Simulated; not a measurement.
Reactions of BGaH7NSi (`[NH2][GaH][BH][SiH3]`).

Program: an electronic-structure code. Geometries: PBE0-D4/def2-TZVP. ΔE: electronic, gas phase. CBS: MP2 limit from def2 TZ/QZ plus the TZ coupled-cluster correction, frozen cores. This one scheme is used for every species. Functionals use def2-TZVPP. For Ga outer-core shells are correlated without core-valence functions, which leaves a few kJ/mol of doubt a bond. Scalar relativity is left out up to krypton. Each species was taken in one conformer, which may not be the lowest.

```
                                                                                   reaction  CCSD/CBS(def2) (kJ/mol)  ωB97M-V (kJ/mol)
                               `[NH2][GaH][BH][SiH3]` + CH₃SH → `CSB[SiH3]` + `[NH2][GaH2]`                     -116              -126
                `[NH2][GaH][BH][SiH3]` + `N=C[SiH3]` → `N=[CH][GaH][NH2]` + `[SiH3]B[SiH3]`                       11                10
                      `[NH2][GaH][BH][SiH3]` + `C=NC=O` → `[NH2][GaH][CH]=O` + `C=NB[SiH3]`                     -103              -112
                                  `[NH2][GaH][BH][SiH3]` + H₂O → `OB[SiH3]` + `[NH2][GaH2]`                     -138              -153
                   `[NH2][GaH][BH][SiH3]` + `C[SiH3]` → `[SiH3]B[SiH3]` + `[CH3][GaH][NH2]`                       16                17
`[NH2][GaH][BH][SiH3]` + `[CH3][AlH][CH]=O` → `[SiH3][BH][GaH2]` + `[CH3][Al]([NH2])[CH]=O`                      -51               -57
                    `[NH2][GaH][BH][SiH3]` + `C[SiH2]O` → `C[SiH2]OB[SiH3]` + `[NH2][GaH2]`                     -139              -149
```

(1) Give the CCSD(T)/CBS values in the same order. (Best estimate.)

Largest T1 diagnostic: 0.017, for `C=NB[SiH3]`.

Results:

(1) The program gave: -121, 10, -107, -137, 15, -50, -139 kJ/mol.

Wall-clock times of runs on species here (3 to 14 atoms): PBE0-D4/def2-TZVPP single point (19 runs), 0.2 to 4.7 s each on 2 to 4 threads; PBE0-D4/def2-TZVP vibrational analysis (18 runs), 0.8 s to 3.7 min each on 2 to 4 threads, plus one NVIDIA H100 GPU for one of the runs. They ran on various AMD EPYC, Arm Neoverse and Intel Xeon processors (where recorded). Some hosts and some GPUs were shared, so the times are rough. The program was a development build.
